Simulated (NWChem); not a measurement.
Molecule: CH7AlO; SMILES of its parts O.[CH3][AlH2]

```xyz
10

Al     0.5889     0.0723    -0.1611
H      0.9684    -0.4295    -1.6562
H      1.6245    -0.3245     1.0225
C     -0.5179     1.6936     0.0458
H     -1.3640     1.7268    -0.6731
H      0.0916     2.6053    -0.1391
H     -0.9385     1.7956     1.0688
O     -0.6977    -1.5061     0.2146
H     -0.7022    -2.0984    -0.5636
H     -0.3346    -2.0397     0.9493
```
Atoms are numbered in this order, from 1.

Structure relaxed at the PBE-D3(BJ)/def2-SVP level.

 Unshifted, non-relativistic core excitations; the lowest 4 roots alone, so stronger bands may lie above.

### Question
List the first C K-edge excitations from PBE0/6-311G** (spherical d), restricted-window TDA (NWChem).

### Answer
```tsv
state	energy (eV)	dipole oscillator strength	leading excitation (squared amplitude)
S1	275.1	0.0007	1s of atom 4 or its equivalents → LUMO (0.98)
S2	276.5	0.0006	1s of atom 4 or its equivalents → LUMO+1 (0.92)
S3	277.1	0.0021	1s of atom 4 or its equivalents → LUMO+2 (0.92)
S4	277.3	0.0045	1s of atom 4 or its equivalents → LUMO+3 (0.92)
```
